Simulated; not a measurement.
A structure relaxed at PBE0-D4/def2-TZVP, charge 0, multiplicity 1:

```xyz
15

C     1.7045    0.9000    0.7224
O     0.3660    0.7036    1.1169
C    -0.1229   -0.5902    0.8931
C    -0.5897   -0.8499   -0.5247
F     0.5021   -1.0331   -1.3646
C    -1.4386    0.2689   -1.0637
F    -2.0415   -0.1169   -2.2420
H     1.8296    0.8503   -0.3637
H     1.9953    1.8902    1.0734
H     2.3626    0.1517    1.1826
H     0.6270   -1.3489    1.1575
H    -0.9809   -0.7190    1.5602
H    -1.1642   -1.7839   -0.5457
H    -0.8286    1.1531   -1.2596
H    -2.2207    0.5242   -0.3422
```

Q: Give its formula and SMILES.

A: C4H8F2O, `COCC(F)CF`.

Q: Point group (tolerance 0.08 Å, 0.16 Å for H)?

A: C1.

Q: Summarise the bond lengths by kind.

A: 2 × C–O 1.401 to 1.409 Å; 8 × C–H 1.090 to 1.099 Å; 2 × C–C 1.504 to 1.515 Å; 2 × C–F 1.379 to 1.390 Å.

Results of the Gaussian-basis code of the program.

Wall-clock times of runs on this molecule (15 atoms): PBE0-D4/def2-TZVP relaxation, 94 s; PBE0-D4/def2-TZVP vibrational analysis, 14 min. They ran on 4 threads of AMD EPYC 7571. The hosts were shared, and the program was a development build.
